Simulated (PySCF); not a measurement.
**Substituent chemical shifts**

Parent skeleton `[F:1][C:2]([SiH3:3])=[CH:4][CH2:5][SiH3:6]`; one hydrogen on atom 6 is replaced by X. Hydrogens on one atom are averaged.

Computational details: shieldings: GIAO PBE0/pcSseg-1, coordinates at the GFN2-xTB level, in PySCF 2.14 (relativity neglected, one averaged value for each set of equivalent atoms, no solvent model, single conformer).

References, each an isolated molecule treated in the same way: 19F against CFCl3; 13C, 29Si, 1H vs TMS.

Parent (X = H): F1 -113.1, C2 168.1, Si3 -80.3, C4 132.5, C5 10.5, Si6 -71.2, H(Si3) 4.20, H(C4) 5.64, H(C5) 2.00 ppm. Effects are Δδ = δ(X) − δ(H), positive for deshielding.

Order these by the shift of H(C5), most shielded first.
A. X = N=CH2
B. X = C2H5
C. X = F

## Answers

B (-0.47 ppm), A (-0.16 ppm), C (+0.06 ppm).

Unscaled 19F shifts against computed CFCl3 carry errors that often reach 10 to 50 ppm.

Cost: 10 timed runs behind this (PBE0/pcSseg-1 NMR shielding; inputs of 15 to 21 atoms) took 45 s to 2.1 min of wall time each (median 61 s), on one thread of Arm Neoverse N1. The hosts were shared, so the times are rough.
